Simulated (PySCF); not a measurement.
Ga(Cl)2(OH)(OH2) (Cl2GaH3O2), SMILES O.[OH][Ga]([Cl])[Cl] (of its parts, which are bonded in the computed structure), neutral, multiplicity 1.

Geometry: B3LYP-D3(BJ)/def2-SVP. The structure was generated by enumeration; whether it is a known compound was not checked. One conformer was computed; it need not be the lowest.

Two levels are set side by side: TDDFT-PBE/def2-SVPD (PySCF) and TDDFT-CAM-B3LYP/def2-SVPD (PySCF). Vertical, same geometry. The lowest singlet is HOMO→LUMO 99 % with PBE and HOMO→LUMO 72 % with the other functional; states are paired by order. Differences are taken from unrounded values.

```
quantity                               TDDFT-PBE
-------------------------------------  ---------
lowest singlet excitation (eV)              5.33
lowest triplet excitation (TDA) (eV)        5.10
first bright state (f over 0.05) (eV)       5.73
its oscillator strength                     0.05
```

**Question.** These are the TDDFT-PBE values. What does TDDFT-CAM-B3LYP give? (The exact figures need the calculation; the answer reports its results.)

**Answer.** 
```json
[
 {"quantity": "lowest singlet excitation (eV)", "TDDFT-CAM-B3LYP": "6.57", "TDDFT-PBE minus TDDFT-CAM-B3LYP": "-1.24"},
 {"quantity": "lowest triplet excitation (TDA) (eV)", "TDDFT-CAM-B3LYP": "6.21", "TDDFT-PBE minus TDDFT-CAM-B3LYP": "-1.11"},
 {"quantity": "first bright state (f over 0.05) (eV)", "TDDFT-CAM-B3LYP": "6.86", "TDDFT-PBE minus TDDFT-CAM-B3LYP": "-1.13"},
 {"quantity": "its oscillator strength", "TDDFT-CAM-B3LYP": "0.08", "TDDFT-PBE minus TDDFT-CAM-B3LYP": "-0.03"}
]
```

A lower first singlet is the usual sign of a functional without exact exchange. Differences between two approximate levels are no errors against the true value.

Rough cost on one machine, each run with all the roots and properties that it gave: TDDFT-CAM-B3LYP against TDDFT-PBE about 6 times.
